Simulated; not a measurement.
Vertical singlet–triplet gap (eV) of eight silicon and germanium compounds: PBE beside CAM-B3LYP, computed with an electronic-structure code for isolated molecules in the bases named; differences from unrounded values. The eight are the first of their class met in an unordered collection, after screening for sound electronic states; none was chosen by its value. Functionals give these values as differences of separate SCF runs (ΔSCF), EOM-CCSD as a root; each molecule has one DFT geometry for both levels.

```json
[
 {"molecule": "C2H4FNOSi, SMILES O=C=N[SiH2]CF", "basis": "def2-SVPD", "CAM-B3LYP": "6.69"},
 {"molecule": "ClFH₄SSi₂, SMILES [SiH2](S[SiH2]F)Cl", "basis": "def2-SVPD", "CAM-B3LYP": "6.00"},
 {"molecule": "Se(SiH3)(OSiH3) (H6OSeSi2), SMILES [SiH3]O[Se][SiH3]", "basis": "def2-SVPD", "CAM-B3LYP": "2.87"},
 {"molecule": "CH9NO2Si2, SMILES O[SiH](O)CN[SiH3]", "basis": "def2-SVPD", "CAM-B3LYP": "5.67"},
 {"molecule": "(2R)-1-silyloxypropan-2-ol (C₃H₁₀O₂Si), SMILES C[C@@H](O)CO[SiH3]", "basis": "def2-SVPD", "CAM-B3LYP": "6.97"},
 {"molecule": "CH7FOSi3, SMILES F[SiH2][C@H]1O[SiH2][SiH2]1", "basis": "def2-SVPD", "CAM-B3LYP": "5.44"},
 {"molecule": "(1-methylcyclobutyl)silane (C5H12Si), SMILES C1CC(C)(C1)[SiH3]", "basis": "def2-SVPD", "CAM-B3LYP": "7.25"},
 {"molecule": "GeH6Si2, SMILES [SiH3][Ge][SiH3] (connectivity only; charge and spin as stated), neutral, multiplicity 1", "basis": "def2-SVPD", "CAM-B3LYP": "1.12"}
]
```

Estimate the PBE values and say how PBE differs from CAM-B3LYP over the set. (The exact figures need the calculation; the answer reports its results.)


| molecule | PBE | difference |
|---|---|---|
| C2H4FNOSi, SMILES O=C=N[SiH2]CF | 6.15 | -0.53 |
| ClFH₄SSi₂, SMILES [SiH2](S[SiH2]F)Cl | 5.51 | -0.49 |
| Se(SiH3)(OSiH3) (H6OSeSi2), SMILES [SiH3]O[Se][SiH3] | 2.64 | -0.23 |
| CH9NO2Si2, SMILES O[SiH](O)CN[SiH3] | 5.04 | -0.63 |
| (2R)-1-silyloxypropan-2-ol (C₃H₁₀O₂Si), SMILES C[C@@H](O)CO[SiH3] | 5.90 | -1.07 |
| CH7FOSi3, SMILES F[SiH2][C@H]1O[SiH2][SiH2]1 | 4.58 | -0.86 |
| (1-methylcyclobutyl)silane (C5H12Si), SMILES C1CC(C)(C1)[SiH3] | 6.42 | -0.83 |
| GeH6Si2, SMILES [SiH3][Ge][SiH3] (connectivity only; charge and spin as stated), neutral, multiplicity 1 | 1.05 | -0.07 |
PBE lies below CAM-B3LYP in 8 and above it in 0 of the eight; the mean signed difference is -0.59 and the largest -1.07 eV.
